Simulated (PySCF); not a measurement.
## Levels of Sg⁶⁹⁺ from EOM-EA-GCCSD

Reference: closed-shell Sg⁷⁰⁺, [Kr]; one electron is added. Calculated with PySCF 2.14, two-component X2C-1e with screened spin-orbit coupling, an even-tempered Gaussian basis (17 s from 6.2 bohr⁻², ratio 2.6; 16 p from 8 bohr⁻², ratio 2.6; 11 d from 8 bohr⁻², ratio 2.6; 5 f from 8.2 bohr⁻², ratio 2.8); frozen [Ar] 3d10; the 110 highest virtual spinors dropped; of the others 74 kept and the rest restored at second order. No Breit or QED terms. Binding energies in eV.

```json
{"level": "4d3/2", "Koopmans": "5033.7", "second order": "5035.7", "EOM-CCSD": "5035.6"}
{"level": "4d5/2", "Koopmans": "4906.9", "second order": "4908.6", "EOM-CCSD": "4908.5"}
```

For comparison, the ionisation energy of Sg⁶⁹⁺ is 5030 ± 50 eV (theoretical estimate listed by NIST; NIST Atomic Spectra Database, ionization energies).

Timing: the PySCF run behind this needed 8.8 s of wall time on one thread of Arm Neoverse V2. The host was shared with other jobs. Work shared with other runs, such as the integrals, isn't counted.
